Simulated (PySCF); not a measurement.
Level of theory: PBE0-D4/def2-TZVP run with PySCF.

```python
import json, numpy as np
from pyscf import gto, dft
from fastk import lowrank_exchange
atoms = """
C     -0.929322    -0.798226    -0.630738
N     -0.020272     0.107382     0.024847
C      1.293341    -0.441453     0.246877
Si    -0.579567     1.498437     0.875147
H     -1.091901    -1.716322    -0.049106
H     -0.534493    -1.092189    -1.611321
H     -1.897468    -0.319757    -0.788402
H      1.938334     0.294945     0.729398
H      1.266306    -1.339470     0.879712
H      1.756444    -0.721871    -0.707474
H     -1.688152     2.082404     0.058893
H      0.574725     2.445946     0.953355
"""
def scf(charge, spin, dm0=None):
    mol = gto.M(atom=atoms, basis='def2-tzvp', ecp={}, charge=charge, spin=spin, verbose=4, max_memory=5040)
    mf = dft.KS(mol, xc='pbe0').density_fit(auxbasis="def2-universal-jkfit")
    mf.disp = 'd4'
    mf.grids.level = 3
    mf.conv_tol = 1e-8
    mf.max_cycle = 60
    mf.kernel(dm0)
    if not mf.converged:
        mf = mf.newton().run(mf.mo_coeff, mf.mo_occ).undo_soscf()
    return mf
mf = scf(0, 1)
lowrank_exchange(mf)  # same exchange matrices as the stock routine, built faster for response steps
mo, _, stable, _ = mf.stability(return_status=True)
if not stable:
    mf.kernel(mf.make_rdm1(mo, mf.mo_occ))
e, occ = np.ravel(mf.mo_energy), np.ravel(mf.mo_occ)
ev = 27.211386245988
occupied, empty = np.sort(e[occ > 0]) * ev, np.sort(e[occ == 0]) * ev
print("highest occupied levels (eV):", np.round(occupied[-6:], 3))
print("lowest empty levels (eV):", np.round(empty[:6], 3))
res = dict(converged=bool(mf.converged), energy=mf.e_tot, dispersion=float(mf.get_dispersion()) if mf.do_disp() else 0.0, nlc=bool(mf.do_nlc()), nao=mf.mol.nao, cycles=mf.cycles,
           occupied=occupied[-8:].tolist(), empty=empty[:8].tolist(), dipole=mf.dip_moment().tolist(), s2=float(mf.spin_square()[0]),
           mulliken=mf.mulliken_pop(verbose=3)[1].tolist(), meta_lowdin=mf.mulliken_meta(verbose=3)[1].tolist())
res["spin_pop"] = mf.mulliken_spin_pop(verbose=3)[1].tolist()
json.dump(res, open("result.json", "w"))
```

Output (fastk is a local helper that only speeds up exchange builds; the second block of atomic charges is the meta-Löwdin one):

```
nuclear repulsion = 170.932708512043
number of shells = 78
number of NR pGTOs = 265
number of NR cGTOs = 178
basis = def2-tzvp
ecp = {}

******** <class 'pyscf.df.df_jk.DFUKS'> ********
method = DFUKS
initial guess = minao
damping factor = 0
level_shift factor = 0
DIIS = <class 'pyscf.scf.diis.CDIIS'>
diis_start_cycle = 1
diis_space = 8
diis_damp = 0
SCF conv_tol = 1e-08
SCF conv_tol_grad = None
SCF max_cycles = 60
direct_scf = False
number electrons alpha = 21  beta = 20
XC library pyscf.dft.libxc version 7.1.2
    S. Lehtola, C. Steigemann, M. J. T. Oliveira, and M. A. L. Marques,  SoftwareX 7, 1–5 (2018)
XC functionals = pbe0
    C. Adamo and V. Barone,  J. Chem. Phys. 110, 6158 (1999)
    M. Ernzerhof and G. E. Scuseria,  J. Chem. Phys. 110, 5029 (1999)
radial grids:
    Treutler-Ahlrichs [JCP 102, 346 (1995); DOI:10.1063/1.469408] (M4) radial grids

becke partition: Becke, JCP 88, 2547 (1988); DOI:10.1063/1.454033
grids dens level: 3
symmetrized grids: False
small_rho_cutoff = 0
tot grids = 139784
******** <class 'pyscf.df.df.DF'> ********
auxbasis = def2-universal-jkfit
Calc dispersion correction with DFTD4.
Parameters: xc=pbe0, atm=True
init E= -425.149590647145
  alpha nocc = 21  HOMO = -0.153955289759189  LUMO = -0.0190286644538986
  beta  nocc = 20  HOMO = -0.288754319727438  LUMO = -0.153955289759196

WARN: HOMO -0.153955289759189 >= LUMO -0.153955289759196

cycle= 1 E= -424.982277532116  delta_E= 0.167  |g|= 0.209  |ddm|= 1.69
  alpha nocc = 21  HOMO = -0.155807110359227  LUMO = 0.0383411935139932
  beta  nocc = 20  HOMO = -0.207915151742206  LUMO = -0.0529861070202529
  HOMO = -0.155807110359  LUMO = -0.0529861070203  gap/eV = 2.79790
cycle= 2 E= -424.965643341636  delta_E= 0.0166  |g|= 0.284  |ddm|= 0.387
  alpha nocc = 21  HOMO = -0.182557299365357  LUMO = 0.0286337123211311
  beta  nocc = 20  HOMO = -0.258643437954994  LUMO = -0.0667892023070493
  HOMO = -0.182557299365  LUMO = -0.066789202307  gap/eV = 3.15021
cycle= 3 E= -425.003696587416  delta_E= -0.0381  |g|= 0.061  |ddm|= 0.252
  alpha nocc = 21  HOMO = -0.184728052227598  LUMO = 0.0270597062444722
  beta  nocc = 20  HOMO = -0.253147164528912  LUMO = -0.0652572265698979
  HOMO = -0.184728052228  LUMO = -0.0652572265699  gap/eV = 3.25097
cycle= 4 E= -425.00518817266  delta_E= -0.00149  |g|= 0.0172  |ddm|= 0.0406
  alpha nocc = 21  HOMO = -0.186150407836202  LUMO = 0.0276017230592274
  beta  nocc = 20  HOMO = -0.253117329827056  LUMO = -0.0639952012933165
  HOMO = -0.186150407836  LUMO = -0.0639952012933  gap/eV = 3.32401
cycle= 5 E= -425.005342958931  delta_E= -0.000155  |g|= 0.00528  |ddm|= 0.0155
  alpha nocc = 21  HOMO = -0.186165644637583  LUMO = 0.0278526751336727
  beta  nocc = 20  HOMO = -0.252842903108217  LUMO = -0.0627975571112742
  HOMO = -0.186165644638  LUMO = -0.0627975571113  gap/eV = 3.35702
cycle= 6 E= -425.005360882478  delta_E= -1.79e-05  |g|= 0.00158  |ddm|= 0.0064
  alpha nocc = 21  HOMO = -0.186395228510222  LUMO = 0.0278460880731686
  beta  nocc = 20  HOMO = -0.252912518903784  LUMO = -0.0626441818380599
  HOMO = -0.18639522851  LUMO = -0.0626441818381  gap/eV = 3.36744
cycle= 7 E= -425.005363285905  delta_E= -2.4e-06  |g|= 0.0006  |ddm|= 0.00283
  alpha nocc = 21  HOMO = -0.186350351091548  LUMO = 0.0278957015552592
  beta  nocc = 20  HOMO = -0.252832050772938  LUMO = -0.0624946408934335
  HOMO = -0.186350351092  LUMO = -0.0624946408934  gap/eV = 3.37029
cycle= 8 E= -425.005363692025  delta_E= -4.06e-07  |g|= 0.000188  |ddm|= 0.00129
  alpha nocc = 21  HOMO = -0.186386760205188  LUMO = 0.0278886350725216
  beta  nocc = 20  HOMO = -0.252868474540442  LUMO = -0.0625206274440444
  HOMO = -0.186386760205  LUMO = -0.062520627444  gap/eV = 3.37057
cycle= 9 E= -425.005363747463  delta_E= -5.54e-08  |g|= 6.41e-05  |ddm|= 0.00054
  alpha nocc = 21  HOMO = -0.186369771692803  LUMO = 0.0278952401432235
  beta  nocc = 20  HOMO = -0.252866593372978  LUMO = -0.0625079035863436
  HOMO = -0.186369771693  LUMO = -0.0625079035863  gap/eV = 3.37045
cycle= 10 E= -425.005363752732  delta_E= -5.27e-09  |g|= 2.72e-05  |ddm|= 0.000142
  alpha nocc = 21  HOMO = -0.186373034313242  LUMO = 0.0278938353236029
  beta  nocc = 20  HOMO = -0.252865715096171  LUMO = -0.0625118534445335
  HOMO = -0.186373034313  LUMO = -0.0625118534445  gap/eV = 3.37043
Extra cycle  E= -425.005363753113  delta_E= -3.81e-10  |g|= 2.57e-05  |ddm|= 5.21e-05
converged SCF energy = -425.005363753113  <S^2> = 0.75399565  2S+1 = 2.0039917
uhf_internal: lowest eigs of H = [0.2511055  0.28618274 0.35253254]
<class 'pyscf.df.df_jk.DFUKS'> wavefunction is stable in the internal stability analysis
highest occupied levels (eV): [-9.907 -9.469 -9.228 -7.693 -6.881 -5.071]
lowest empty levels (eV): [-1.701  0.505  0.759  1.438  1.524  1.688]
Calc dispersion correction with DFTD4.
Parameters: xc=pbe0, atm=True
Dipole moment(X, Y, Z, Debye):  0.48055, -1.41079, -0.64250
 ** Mulliken atomic charges   ( Nelec_alpha | Nelec_beta ) **
charge of  0C =     -0.29778  (     3.14374      3.15404 )
charge of  1N =     -0.14460  (     3.65235      3.49224 )
charge of  2C =     -0.29792  (     3.14383      3.15409 )
charge of  3Si =      0.02775  (     7.35051      6.62174 )
charge of  4H =      0.11894  (     0.44581      0.43524 )
charge of  5H =      0.12334  (     0.44200      0.43466 )
charge of  6H =      0.13665  (     0.43126      0.43209 )
charge of  7H =      0.13667  (     0.43125      0.43209 )
charge of  8H =      0.11889  (     0.44581      0.43530 )
charge of  9H =      0.12345  (     0.44196      0.43459 )
charge of  10H =     -0.02270  (     0.53574      0.48696 )
charge of  11H =     -0.02269  (     0.53574      0.48695 )
 ** Mulliken pop alpha/beta on meta-lowdin orthogonal AOs **
 ** Mulliken atomic charges   ( Nelec_alpha | Nelec_beta ) **
charge of  0C =     -0.23752  (     3.11417      3.12335 )
charge of  1N =     -0.36618  (     3.77979      3.58639 )
charge of  2C =     -0.23751  (     3.11416      3.12335 )
charge of  3Si =      0.34492  (     7.19281      6.46226 )
charge of  4H =      0.10329  (     0.45236      0.44434 )
charge of  5H =      0.11194  (     0.44697      0.44109 )
charge of  6H =      0.12368  (     0.43835      0.43797 )
charge of  7H =      0.12366  (     0.43836      0.43798 )
charge of  8H =      0.10330  (     0.45234      0.44436 )
charge of  9H =      0.11191  (     0.44700      0.44109 )
charge of  10H =     -0.09075  (     0.56184      0.52891 )
charge of  11H =     -0.09073  (     0.56184      0.52890 )
 ** Mulliken Spin Density (per atom)  **
spin density of  0 C =     -0.01030
spin density of  1 N =      0.16011
spin density of  2 C =     -0.01027
spin density of  3 Si =      0.72877
spin density of  4 H =      0.01057
spin density of  5 H =      0.00734
spin density of  6 H =     -0.00084
spin density of  7 H =     -0.00084
spin density of  8 H =      0.01051
spin density of  9 H =      0.00737
spin density of  10 H =      0.04879
spin density of  11 H =      0.04879
```

Cost: roughly 2.4 core-minutes.
